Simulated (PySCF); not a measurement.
PySCF job for 1,1,2-trichloro-2-fluoroethene (C2Cl3F), SMILES FC(Cl)=C(Cl)Cl, PBE/def2-TZVP. The structure is a stationary point at B3LYP-D3(BJ)/def2-SVP.

```python
import numpy as np
from pyscf import gto, scf, dft, lo
from pyscf.data import radii
from pyscf.prop.polarizability import rks as pol

mol = gto.M(
    atom='''
    F     1.90280719   -0.69582058    0.00000000
    C     0.58079394   -0.65436916    0.00000000
    Cl   -0.16569371   -2.19952031    0.00000000
    C    -0.08324212    0.51567223    0.00000000
    Cl   -1.80468087    0.60751080    0.00000000
    Cl    0.78739954    2.00933696    0.00000000
    ''',
    basis='def2-TZVP',
    charge=0,
    spin=0,
    symmetry=True,
    max_memory=1600,
    verbose=4,
)
mf = dft.RKS(mol, xc='pbe').density_fit(auxbasis='def2-universal-jkfit')
mf.grids.level = 3
mf.conv_tol = 1e-10
mf.max_cycle = 100
mf.kernel()
mf.analyze()

# [left out here: the lines that compute and print the populations, bond orders and multipoles]
```

Program output:

```
PySCF version 2.14.0

[INPUT] verbose = 4
[INPUT] num. atoms = 6
[INPUT] num. electrons = 72
[INPUT] charge = 0
[INPUT] spin (= nelec alpha-beta = 2S) = 0
[INPUT] symmetry True subgroup None
[INPUT] Mole.unit = angstrom
[INPUT] Symbol           X                Y                Z      unit          X                Y                Z       unit  Magmom
[INPUT]  1 F      1.902807190000  -0.695820580000   0.000000000000 AA    3.595784456953  -1.314910328036   0.000000000000 Bohr   0.0
[INPUT]  2 C      0.580793940000  -0.654369160000   0.000000000000 AA    1.097541481407  -1.236578496762   0.000000000000 Bohr   0.0
[INPUT]  3 Cl    -0.165693710000  -2.199520310000   0.000000000000 AA   -0.313115732463  -4.156490991318   0.000000000000 Bohr   0.0
[INPUT]  4 C     -0.083242120000   0.515672230000   0.000000000000 AA   -0.157304808828   0.974479284744   0.000000000000 Bohr   0.0
[INPUT]  5 Cl    -1.804680870000   0.607510800000   0.000000000000 AA   -3.410352586542   1.148029029715   0.000000000000 Bohr   0.0
[INPUT]  6 Cl     0.787399540000   2.009336960000   0.000000000000 AA    1.487969481209   3.797096546366   0.000000000000 Bohr   0.0

nuclear repulsion = 416.422764937605
point group symmetry = Cs
symmetry origin: [-1.31230987e-09 -3.93692940e-09  0.00000000e+00]
symmetry axis x: [ 1.00000000e+00 -2.03210878e-09  0.00000000e+00]
symmetry axis y: [2.03210878e-09 1.00000000e+00 0.00000000e+00]
symmetry axis z: [0. 0. 1.]
num. orbitals of irrep A' = 138
num. orbitals of irrep A" = 66
number of shells = 72
number of NR pGTOs = 327
number of NR cGTOs = 204
basis = def2-TZVP
ecp = {}


[settings echo left out]
init E= -1556.79673939878
HOMO (A") = -0.239578820205768  LUMO (A') = -0.0631936267542034  gap/eV = 4.79969
cycle= 1 E= -1555.95069128636  delta_E= 0.846  |g|= 0.475  |ddm|= 2.53
HOMO (A") = -0.230659957355632  LUMO (A") = -0.0873446106086924  gap/eV = 3.89981
cycle= 2 E= -1555.82483644309  delta_E= 0.126  |g|= 0.971  |ddm|= 0.978
[...]
MO #158 (A' #105), energy= 3.19532640832128 occ= 0
MO #159 (A' #106), energy= 3.24168966239521 occ= 0
MO #160 (A" #54), energy= 3.25266998675243 occ= 0
MO #161 (A" #55), energy= 3.31788221596907 occ= 0
MO #162 (A' #107), energy= 3.35603469365413 occ= 0
MO #163 (A' #108), energy= 3.43710760716596 occ= 0
MO #164 (A' #109), energy= 3.47839834801108 occ= 0
MO #165 (A" #56), energy= 3.56809685861678 occ= 0
MO #166 (A' #110), energy= 3.63695553281416 occ= 0
MO #167 (A' #111), energy= 3.71048782597224 occ= 0
MO #168 (A' #112), energy= 3.7418644990868 occ= 0
MO #169 (A" #57), energy= 3.81376976820657 occ= 0
MO #170 (A' #113), energy= 3.9452863407605 occ= 0
MO #171 (A' #114), energy= 4.03855825212814 occ= 0
MO #172 (A" #58), energy= 4.13908190246865 occ= 0
MO #173 (A' #115), energy= 4.17926579637997 occ= 0
MO #174 (A' #116), energy= 4.22677184769161 occ= 0
MO #175 (A' #117), energy= 4.4424419389271 occ= 0
MO #176 (A' #118), energy= 4.58110265306082 occ= 0
MO #177 (A' #119), energy= 5.07999759185799 occ= 0
MO #178 (A" #59), energy= 6.68596058196629 occ= 0
MO #179 (A' #120), energy= 6.69079373882756 occ= 0
MO #180 (A" #60), energy= 6.80023876546044 occ= 0
MO #181 (A' #121), energy= 6.84238087282422 occ= 0
MO #182 (A" #61), energy= 7.06114675585775 occ= 0
MO #183 (A' #122), energy= 7.18954865834498 occ= 0
MO #184 (A' #123), energy= 7.26825633941142 occ= 0
MO #185 (A" #62), energy= 8.13911494655533 occ= 0
MO #186 (A' #124), energy= 8.23596546959057 occ= 0
MO #187 (A" #63), energy= 8.56778152753973 occ= 0
MO #188 (A' #125), energy= 8.70286980260475 occ= 0
MO #189 (A' #126), energy= 8.78036589889658 occ= 0
MO #190 (A" #64), energy= 10.4866959925553 occ= 0
MO #191 (A" #65), energy= 10.5119315542976 occ= 0
MO #192 (A" #66), energy= 10.529012354017 occ= 0
MO #193 (A' #127), energy= 10.5326008885451 occ= 0
MO #194 (A' #128), energy= 10.5729086104511 occ= 0
MO #195 (A' #129), energy= 10.5878012549457 occ= 0
MO #196 (A' #130), energy= 10.964724027508 occ= 0
MO #197 (A' #131), energy= 11.0704865591619 occ= 0
MO #198 (A' #132), energy= 11.1796029821876 occ= 0
MO #199 (A' #133), energy= 21.6456019368751 occ= 0
MO #200 (A' #134), energy= 22.329264644771 occ= 0
MO #201 (A' #135), energy= 24.973201791553 occ= 0
MO #202 (A' #136), energy= 25.4282279136207 occ= 0
MO #203 (A' #137), energy= 25.6562371621554 occ= 0
MO #204 (A' #138), energy= 56.6845491789648 occ= 0
 ** Mulliken pop on meta-lowdin orthogonal AOs  **
 ** Mulliken pop  **
pop of  0 F 1s            1.99995
pop of  0 F 2s            1.82611
pop of  0 F 3s            0.00455
pop of  0 F 4s            0.00061
pop of  0 F 5s            0.00003
pop of  0 F 2px           1.51802
pop of  0 F 2py           1.93162
pop of  0 F 2pz           1.89938
pop of  0 F 3px           0.00173
pop of  0 F 3py           0.00382
pop of  0 F 3pz           0.00213
pop of  0 F 4px           0.00017
pop of  0 F 4py           0.00010
pop of  0 F 4pz           0.00014
pop of  0 F 3dxy          0.00154
pop of  0 F 3dyz          0.00004
pop of  0 F 3dz^2         0.00123
pop of  0 F 3dxz          0.00164
pop of  0 F 3dx2-y2       0.00348
pop of  0 F 4dxy          0.00017
pop of  0 F 4dyz          0.00001
pop of  0 F 4dz^2         0.00016
pop of  0 F 4dxz          0.00013
pop of  0 F 4dx2-y2       0.00040
pop of  0 F 4f-3          0.00007
pop of  0 F 4f-2          0.00000
pop of  0 F 4f-1          0.00000
pop of  0 F 4f+0          0.00003
pop of  0 F 4f+1          0.00009
pop of  0 F 4f+2          0.00005
pop of  0 F 4f+3          0.00015
pop of  1 C 1s            1.99986
pop of  1 C 2s            0.93263
pop of  1 C 3s            0.00858
pop of  1 C 4s            0.00107
pop of  1 C 5s            0.00015
pop of  1 C 2px           0.73089
pop of  1 C 2py           0.95269
pop of  1 C 2pz           1.10831
pop of  1 C 3px           0.01189
pop of  1 C 3py           0.00866
pop of  1 C 3pz           0.00164
pop of  1 C 4px           0.00101
pop of  1 C 4py           0.00160
pop of  1 C 4pz           0.00025
pop of  1 C 3dxy          0.00498
pop of  1 C 3dyz          0.00221
pop of  1 C 3dz^2         0.00251
pop of  1 C 3dxz          0.00475
pop of  1 C 3dx2-y2       0.00292
pop of  1 C 4dxy          0.00032
pop of  1 C 4dyz          0.00015
pop of  1 C 4dz^2         0.00021
pop of  1 C 4dxz          0.00016
pop of  1 C 4dx2-y2       0.00079
pop of  1 C 4f-3          0.00046
pop of  1 C 4f-2          0.00006
pop of  1 C 4f-1          0.00101
pop of  1 C 4f+0          0.00086
pop of  1 C 4f+1          0.00075
pop of  1 C 4f+2          0.00017
pop of  1 C 4f+3          0.00141
pop of  2 Cl 1s           1.99999
pop of  2 Cl 2s           1.99963
pop of  2 Cl 3s           1.86142
pop of  2 Cl 4s           0.00380
pop of  2 Cl 5s           0.00022
pop of  2 Cl 2px          1.99989
pop of  2 Cl 2py          1.99986
pop of  2 Cl 2pz          1.99990
pop of  2 Cl 3px          1.81419
pop of  2 Cl 3py          1.34891
pop of  2 Cl 3pz          1.91010
pop of  2 Cl 4px          0.00372
pop of  2 Cl 4py          0.00531
pop of  2 Cl 4pz          0.00211
pop of  2 Cl 5px          0.00018
pop of  2 Cl 5py          0.00046
pop of  2 Cl 5pz          0.00013
pop of  2 Cl 6px          0.00013
pop of  2 Cl 6py          0.00009
pop of  2 Cl 6pz          0.00007
pop of  2 Cl 3dxy         0.00577
pop of  2 Cl 3dyz         0.00594
pop of  2 Cl 3dz^2        0.00257
pop of  2 Cl 3dxz         0.00096
pop of  2 Cl 3dx2-y2      0.00475
pop of  2 Cl 4dxy         0.00027
pop of  2 Cl 4dyz         0.00010
pop of  2 Cl 4dz^2        0.00002
pop of  2 Cl 4dxz         0.00006
pop of  2 Cl 4dx2-y2      0.00039
pop of  2 Cl 4f-3         0.00029
pop of  2 Cl 4f-2         0.00012
pop of  2 Cl 4f-1         0.00023
pop of  2 Cl 4f+0         0.00012
pop of  2 Cl 4f+1         0.00006
pop of  2 Cl 4f+2         0.00012
pop of  2 Cl 4f+3         0.00048
pop of  3 C 1s            1.99986
pop of  3 C 2s            1.00472
pop of  3 C 3s            0.00642
pop of  3 C 4s            0.00146
pop of  3 C 5s            0.00011
pop of  3 C 2px           0.89673
pop of  3 C 2py           0.95771
pop of  3 C 2pz           1.18366
pop of  3 C 3px           0.00708
pop of  3 C 3py           0.00633
pop of  3 C 3pz           0.00161
pop of  3 C 4px           0.00144
pop of  3 C 4py           0.00180
pop of  3 C 4pz           0.00044
pop of  3 C 3dxy          0.00383
pop of  3 C 3dyz          0.00223
pop of  3 C 3dz^2         0.00354
pop of  3 C 3dxz          0.00268
pop of  3 C 3dx2-y2       0.00326
pop of  3 C 4dxy          0.00023
pop of  3 C 4dyz          0.00016
pop of  3 C 4dz^2         0.00025
pop of  3 C 4dxz          0.00012
pop of  3 C 4dx2-y2       0.00038
pop of  3 C 4f-3          0.00027
pop of  3 C 4f-2          0.00004
pop of  3 C 4f-1          0.00094
pop of  3 C 4f+0          0.00111
pop of  3 C 4f+1          0.00105
pop of  3 C 4f+2          0.00009
pop of  3 C 4f+3          0.00174
pop of  4 Cl 1s           1.99999
pop of  4 Cl 2s           1.99963
pop of  4 Cl 3s           1.86428
pop of  4 Cl 4s           0.00344
pop of  4 Cl 5s           0.00022
pop of  4 Cl 2px          1.99985
pop of  4 Cl 2py          1.99990
pop of  4 Cl 2pz          1.99990
pop of  4 Cl 3px          1.20748
pop of  4 Cl 3py          1.94487
pop of  4 Cl 3pz          1.92308
pop of  4 Cl 4px          0.00588
pop of  4 Cl 4py          0.00242
pop of  4 Cl 4pz          0.00190
pop of  4 Cl 5px          0.00052
pop of  4 Cl 5py          0.00014
pop of  4 Cl 5pz          0.00015
pop of  4 Cl 6px          0.00007
pop of  4 Cl 6py          0.00015
pop of  4 Cl 6pz          0.00006
pop of  4 Cl 3dxy         0.00264
pop of  4 Cl 3dyz         0.00034
pop of  4 Cl 3dz^2        0.00263
pop of  4 Cl 3dxz         0.00653
pop of  4 Cl 3dx2-y2      0.00734
pop of  4 Cl 4dxy         0.00053
pop of  4 Cl 4dyz         0.00002
pop of  4 Cl 4dz^2        0.00001
pop of  4 Cl 4dxz         0.00010
pop of  4 Cl 4dx2-y2      0.00009
pop of  4 Cl 4f-3         0.00026
pop of  4 Cl 4f-2         0.00003
pop of  4 Cl 4f-1         0.00002
pop of  4 Cl 4f+0         0.00012
pop of  4 Cl 4f+1         0.00026
pop of  4 Cl 4f+2         0.00018
pop of  4 Cl 4f+3         0.00040
pop of  5 Cl 1s           1.99999
pop of  5 Cl 2s           1.99963
pop of  5 Cl 3s           1.86657
pop of  5 Cl 4s           0.00345
pop of  5 Cl 5s           0.00022
pop of  5 Cl 2px          1.99989
pop of  5 Cl 2py          1.99987
pop of  5 Cl 2pz          1.99990
pop of  5 Cl 3px          1.76056
pop of  5 Cl 3py          1.39320
pop of  5 Cl 3pz          1.92428
pop of  5 Cl 4px          0.00368
pop of  5 Cl 4py          0.00499
pop of  5 Cl 4pz          0.00209
pop of  5 Cl 5px          0.00022
pop of  5 Cl 5py          0.00041
pop of  5 Cl 5pz          0.00014
pop of  5 Cl 6px          0.00013
pop of  5 Cl 6py          0.00011
pop of  5 Cl 6pz          0.00007
pop of  5 Cl 3dxy         0.00595
pop of  5 Cl 3dyz         0.00534
pop of  5 Cl 3dz^2        0.00256
pop of  5 Cl 3dxz         0.00136
pop of  5 Cl 3dx2-y2      0.00379
pop of  5 Cl 4dxy         0.00022
pop of  5 Cl 4dyz         0.00008
pop of  5 Cl 4dz^2        0.00002
pop of  5 Cl 4dxz         0.00004
pop of  5 Cl 4dx2-y2      0.00043
pop of  5 Cl 4f-3         0.00025
pop of  5 Cl 4f-2         0.00013
pop of  5 Cl 4f-1         0.00020
pop of  5 Cl 4f+0         0.00012
pop of  5 Cl 4f+1         0.00007
pop of  5 Cl 4f+2         0.00007
pop of  5 Cl 4f+3         0.00040
 [note: PySCF takes these on meta-Lowdin orbitals]
 ** Mulliken atomic charges  **
charge of    0F =     -0.19754
charge of    1C =      0.21705
charge of    2Cl =      0.02765
charge of    3C =     -0.09128
charge of    4Cl =      0.02456
charge of    5Cl =      0.01956
Dipole moment(X, Y, Z, Debye): -0.30230, -0.25685,  0.00000
Mulliken charges [-0.106   0.1775 -0.0189  0.004  -0.0259 -0.0307] spin [0. 0. 0. 0. 0. 0.]
lowdin charges [ 0.2477 -0.7136  0.4524 -0.8418  0.4285  0.4269] spin [0. 0. 0. 0. 0. 0.]
meta_lowdin charges [-0.1975  0.217   0.0277 -0.0913  0.0246  0.0196] spin [0. 0. 0. 0. 0. 0.]
IAO charges [-0.2089  0.2058  0.0506 -0.1396  0.0482  0.0439] spin [0. 0. 0. 0. 0. 0.]
bond order F1-C2: Mayer 1.158, Wiberg (Lowdin) 1.822
bond order F1-Cl3: Mayer 0.022, Wiberg (Lowdin) 0.105
bond order C2-Cl3: Mayer 1.244, Wiberg (Lowdin) 1.786
bond order F1-C4: Mayer 0.015, Wiberg (Lowdin) 0.182
bond order C2-C4: Mayer 1.664, Wiberg (Lowdin) 1.951
bond order Cl3-C4: Mayer 0.041, Wiberg (Lowdin) 0.221
bond order C2-Cl5: Mayer 0.066, Wiberg (Lowdin) 0.228
bond order C4-Cl5: Mayer 1.180, Wiberg (Lowdin) 1.762
bond order C2-Cl6: Mayer 0.062, Wiberg (Lowdin) 0.238
bond order C4-Cl6: Mayer 1.166, Wiberg (Lowdin) 1.748
bond order Cl5-Cl6: Mayer 0.045, Wiberg (Lowdin) 0.120
dipole / D [-0.3023 -0.2568  0.    ] traceless quadrupole (Buckingham) / D A [[-0.5227  1.59    0.    ]
 [ 1.59    1.5812  0.    ]
 [ 0.      0.     -1.0585]]
ESP charges [-0.0982  0.2237 -0.0137 -0.175   0.0232  0.04  ]
Isotropic polarizability 62.8550658987
Polarizability anisotropy 41.3377284798
 [note: in bohr^3; PySCF takes this from the diagonal elements only and leaves out the xy element (2.59), so the full anisotropy is slightly larger]
```

The run converged.

Cost: about 110 core-seconds (a rough figure).
